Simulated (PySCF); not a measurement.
H10PSi3 (SMILES [SiH3][PH+]([SiH3])[SiH3]), charge +1, singlet, geometry from GFN2-xTB.

The PySCF input:
```python
from pyscf import gto, scf, dft

mol = gto.Mole()
mol.atom = '''
    Si    0.048558    2.112909   -0.855008
    P     0.019501    0.088388    0.250948
    Si    1.931302   -1.200178    0.165612
    Si   -2.001940   -1.012808    0.405262
    H     1.335198    2.689626   -0.474458
    H    -0.055925    1.707993   -2.253254
    H    -1.122063    2.806684   -0.324739
    H     0.120316    0.545338    1.548302
    H     3.000162   -0.240230    0.428104
    H     1.895114   -1.725275   -1.195611
    H     1.719130   -2.192996    1.215448
    H    -1.759147   -2.027300    1.427378
    H    -2.935376    0.042524    0.789754
    H    -2.180805   -1.531109   -0.947267
'''
mol.basis = 'pcseg-1'
mol.charge = 1
mol.spin = 0
mol.verbose = 3
mol.build()

mf = dft.RKS(mol)
mf.xc = 'm062x'
mf = mf.density_fit(auxbasis='def2-universal-jkfit')
mf.kernel()
```

### Question
What does this run give for the Mulliken (on the basis functions themselves) charges in atom order, total energy, nuclear repulsion energy, number of basis functions?

### Answer

The Mulliken (on the basis functions themselves) charges in atom order comes out as Si1 0.47, P2 -0.40, Si3 0.47, Si4 0.47, H5 -0.02, H6 -0.01, H7 -0.02, H8 0.14, H9 -0.02, H10 -0.01, H11 -0.02, H12 -0.02, H13 -0.02, H14 -0.01 and the total energy is -1215.4314 Eh. The nuclear repulsion energy is 343.0436 Eh and the number of basis functions comes out as 122.

### Question
Roughly what does it cost on one core?

### Answer
about 30 core-seconds (a rough figure).
